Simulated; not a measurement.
Values are calculated unless marked as measured or tabulated.
All-electron atom: the berkelium ion Bk4+ in [Hg] 5f9 6p4 (not the ground configuration). Code: a radial shooting solver on a logarithmic mesh with Libxc functionals. Model: Dirac Kohn-Sham, exchange-only PBE, spin-unpolarised, spherical densities, point nucleus; open shells fill j = l - 1/2 first.

Unscreened Slater integrals over Kohn-Sham orbitals (hartree). Large and small components are both included.

F0(5f7/2,5f7/2): 0.76934
F2(5f7/2,5f7/2): 0.38082
F4(5f7/2,5f7/2): 0.24781
F6(5f7/2,5f7/2): 0.18159
F0(5f7/2,5f5/2): 0.77925
F2(5f7/2,5f5/2): 0.38587
F4(5f7/2,5f5/2): 0.25121
G2(5f7/2,5f5/2): 0.38532
G4(5f7/2,5f5/2): 0.25093
G6(5f7/2,5f5/2): 0.18394
F0(5f7/2,6p3/2): 0.60667
F2(5f7/2,6p3/2): 0.26669
G2(5f7/2,6p3/2): 0.17230
G4(5f7/2,6p3/2): 0.12796
F0(5f7/2,6p1/2): 0.67101
G4(5f7/2,6p1/2): 0.17155
F0(5f5/2,5f5/2): 0.78953
F2(5f5/2,5f5/2): 0.39140
F4(5f5/2,5f5/2): 0.25502
F0(5f5/2,6p3/2): 0.61087
F2(5f5/2,6p3/2): 0.26427
G2(5f5/2,6p3/2): 0.16536
G4(5f5/2,6p3/2): 0.12362
F0(5f5/2,6p1/2): 0.67685
G2(5f5/2,6p1/2): 0.23120
F0(6p3/2,6p3/2): 0.53629
F2(6p3/2,6p3/2): 0.29498
F0(6p3/2,6p1/2): 0.57147
G2(6p3/2,6p1/2): 0.29152
F0(6p1/2,6p1/2): 0.61868

Timing: the calculation behind this needed 0.3 s of wall time on one thread (processor not recorded).
